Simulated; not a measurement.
`O[SiH]1C[Se]1` + HCl → `Cl[SiH]1C[Se]1` + H₂O at 600 K and 1 bar (ligand exchange at the Si–O bond).

Gas-phase electronic energies from the program, PBE0-D4/def2-TZVP geometries. CCSD(T)/CBS adds triple-zeta CCSD(T) − MP2 to the extrapolated MP2 energy (def2 sets, frozen cores). This one scheme is used for every species. For Se outer-core shells are correlated without core-valence functions, which leaves a few kJ/mol of doubt a bond. Scalar relativity is left out up to krypton. Each species was taken in one conformer, which may not be the lowest.

```
         species  CCSD(T)/CBS energy (Eh)  H − E (kJ/mol)  S (J/(mol·K))
 `O[SiH]1C[Se]1`              -2805.46828           182.7          401.4
             HCl               -460.38127            35.4          207.2
`Cl[SiH]1C[Se]1`              -3189.47240           146.5          392.0
             H₂O                -76.37941            76.8          212.8
```

H − E and S are ideal-gas, rigid-rotor, harmonic terms from PBE0-D4/def2-TZVP, for one conformer and one mirror image of each species. 1 Eh = 2625.50 kJ/mol, R = 8.31446 J/(mol·K).

By hand: ΔE, ΔH, ΔS and ΔG.

ΔE = (-3189.47240) + (-76.37941) − (-2805.46828) − (-460.38127) = -0.00226 Eh = -5.9 kJ/mol. Δ(H − E) = 146.5 + 76.8 − 182.7 − 35.4 = 5.2, so ΔH = -0.7 kJ/mol. ΔS = 392.0 + 212.8 − 401.4 − 207.2 = -3.8 J/(mol·K). ΔG = -0.7 − 600 × (-3.8)/1000 = 1.6 kJ/mol.

By hand: the equilibrium constant, and the temperature at which ΔG would vanish if ΔH and ΔS stayed fixed.

log₁₀ K = −ΔG/(RT ln 10) = -0.1. ΔG = 0 at ΔH/ΔS = 184 K, though so small a ΔH makes that figure unsure.

TΔS isn't small against ΔH here. The sign of ΔG lies within the doubt. A doubt of 5 kJ/mol in ΔE shifts log₁₀ K by 0.4 here. Other conformers and mirror images would add mixing entropy, several J/(mol·K) or more a flexible species. These are equilibria of isolated gas molecules and say nothing of rates. Largest T1 diagnostic: 0.011 (customary marks: 0.02 for closed shells, 0.045 for open ones).

Wall-clock times of runs on species here (2 to 8 atoms): PBE0-D4/def2-TZVP relaxation (4 runs), 0.65 to 43 s each; PBE0-D4/def2-TZVP vibrational analysis (4 runs), 0.8 s to 3 min each. They ran on 2 to 4 threads of Arm Neoverse V1 (where recorded). Some hosts were shared, so the times are rough. The program was a development build.
